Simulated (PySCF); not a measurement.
**What settings do to a single point of Ce(HCS2)4**

The sound run of Ce(HCS2)4 (singlet) uses PySCF 2.14.0, RKS TPSS, Ce lcecp-2-SVP with ECP46, S def2-SVP, C def2-SVP, H def2-SVP; non-relativistic Hamiltonian with scalar-relativistic core potentials where named; density fitting; no spin-orbit coupling, grid (50, 194), threshold 1e-8 Eh and 55 cycles, at the relaxed geometry:

```xyz
17

Ce    0.0000    0.0000    0.0000
S     1.0617    0.4945    2.5772
S     2.3026    1.6809    0.0975
C     2.1780    1.5017    1.7728
H     2.8706    2.0845    2.4036
S    -2.3026   -0.0975    1.6809
S    -1.0617   -2.5772    0.4945
C    -2.1780   -1.7727    1.5017
H    -2.8706   -2.4035    2.0845
S     2.3026   -1.6809   -0.0975
S     1.0617   -0.4945   -2.5772
C     2.1780   -1.5017   -1.7728
H     2.8706   -2.0845   -2.4036
S    -1.0617    2.5772   -0.4945
S    -2.3026    0.0975   -1.6809
C    -2.1780    1.7727   -1.5017
H    -2.8706    2.4035   -2.0845
```

There Ce1 has a Mulliken charge of 1.02 e and the dipole about the centre of mass is 0.00 D. Each run below changes one thing and starts from free metal ions and neutral atoms unless it says otherwise; with 55 cycles, smearing, a level shift and second-order steps follow where DIIS fails, and their cycles count. Energy shifts count from the sound run. On f atoms grids over 110 angular points are at least (60, 302).

```
                                                       change    outcome  cycles  energy shift (eV)  largest force component (eV/Å)  charge on Ce1 (e)  dipole about the centre of mass (D)
                      H17 put 0.8 Å from Ce1, limit 96 cycles  converged      26              46.57                          119.75               1.29                                 2.08
start from a density of up to 30 smeared cycles (not counted)  converged       9             0.0000                            0.00               1.02                                 0.00
                                       all coordinates × 1.12  converged      18               6.80                            3.97               0.88                                 0.00
```

Problem. How does the run with this change end: grid (99, 590)?

Solution. outcome converged, cycles 12, energy shift (eV) 0.0107, largest force component (eV/Å) 0.01, charge on Ce1 (e) 1.02, dipole about the centre of mass (D) 0.00.

Unsound on purpose, so not properties of the compound: H17 put 0.8 Å from Ce1, limit 96 cycles.

Forces carry noise of the integration grid, about 0.01 to 0.03 eV/Å.

No frequency check is given that shows the relaxed geometry to be a minimum.

Timing: 6 timed runs behind this (inputs of 17 atoms) took 46 s to 8.7 min of wall time each (median 81 s), on 4 threads of Arm Neoverse N1. The hosts were shared with other jobs.
